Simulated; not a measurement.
Program: an electronic-structure code.

The input (input.yaml):

```yaml
crystal:
  periodic: [false, false, false]
  atoms:
    - { symbol: Ge, position_ang: [0.147289, 0.128455, 0.028104] }
    - { symbol: Ge, position_ang: [-0.065205, -0.099579, 2.439125] }
    - { symbol: H, position_ang: [-1.533063, -0.301849, 2.826098] }
    - { symbol: H, position_ang: [0.741761, -1.298849, 2.944456] }
    - { symbol: H, position_ang: [0.448246, 1.163069, 3.137157] }
    - { symbol: H, position_ang: [1.622945, 0.352581, -0.328053] }
    - { symbol: Ge, position_ang: [-1.177733, 1.964696, -0.856629] }
    - { symbol: H, position_ang: [-2.664939, 1.723807, -0.58217] }
    - { symbol: H, position_ang: [-0.771337, 3.282313, -0.190286] }
    - { symbol: H, position_ang: [-0.976413, 2.100704, -2.368514] }
    - { symbol: H, position_ang: [-0.29305, -1.179048, -0.643588] }
basis:
  gaussian: { orbitals: def2-mTZVP }
hamiltonian:
  xc: { name: BHLYP }
md:
  timestep: 0.25
  n_steps: 25
  ensemble: nvt_langevin
  temperature: 1000.0
  initial_velocities: maxwell_boltzmann
  seed: 758321
  friction: 0.05
  masses: [{ species: Ge, mass: 0.0 }]
```

Run as:

```bash
$ dft run input.yaml --threads 4 --pin off --max-ram 5120MiB --backend cpu --events-out ev --progress --plain --runs-dir out
```

Q: Does this input run?

A: The input was rejected before any iteration.

```
Error: invalid value for `md.masses[].mass`: must be finite and > 0; got 0 u
```

The BHLYP/def2-mTZVP dynamics run behind this (11 atoms in its input) lasted 0.03 s of wall time on 4 threads of Arm Neoverse V1. The host was shared with other jobs. The program was a development build.
